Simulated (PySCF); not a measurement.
C3H5BO2, SMILES C=C1OCB1O. Heavy atoms are numbered as in [CH2:1]=[C:2]1[O:3][CH2:4][B:5]1[OH:6]. Hydrogens are named by the atom that carries them.

Coordinates come from a PBE0-D3(BJ)/def2-SVP optimisation. The structure was generated by enumeration, and PubChem lists no compound with its InChIKey, so it may never have been made. The values are those of a single conformer.

Method: B3LYP/def2-TZVP (PySCF).

ESP charges are fitted to the potential on shells at 1.4 to 2.0 van der Waals radii. Atomic charges (e), one atom of each kind:

```csv
atom,IAO,meta-Löwdin,ESP fit,Mulliken,Löwdin
C1 (CH2),-0.35,-0.30,-0.77,-0.33,-0.19
C2,0.07,0.10,0.38,0.19,(withheld)
O3,-0.37,-0.35,-0.29,-0.28,(withheld)
C4 (CH2),-0.22,-0.13,-0.25,-0.11,(withheld)
B5,0.38,0.30,0.33,0.10,(withheld)
O6 (OH),-0.49,-0.46,-0.59,-0.35,0.24
H on C1,0.16,0.13,0.25,0.13,0.13
H on C4,0.15,0.12,0.12,0.10,0.13
H on O6,0.38,0.36,0.43,0.33,0.22
```

**Question.** Complete the blanks. (An estimate is asked for; the answer gives what the named calculation found.)

**Answer.** 
- C2, Löwdin: -0.22
- O3, Löwdin: 0.25
- C4 (CH2), Löwdin: -0.21
- B5, Löwdin: -0.61

Computed Mayer and Wiberg (Löwdin basis) orders of the bonds:
```json
[
 {"bond": "C1–C2", "Mayer": "1.76", "Wiberg": "2.03"},
 {"bond": "C2–O3", "Mayer": "1.04", "Wiberg": "1.46"},
 {"bond": "O3–C4", "Mayer": "0.94", "Wiberg": "1.31"},
 {"bond": "C2–B5", "Mayer": "1.05", "Wiberg": "1.09"},
 {"bond": "C4–B5", "Mayer": "1.00", "Wiberg": "1.15"},
 {"bond": "B5–O6", "Mayer": "1.42", "Wiberg": "2.07"}
]
```
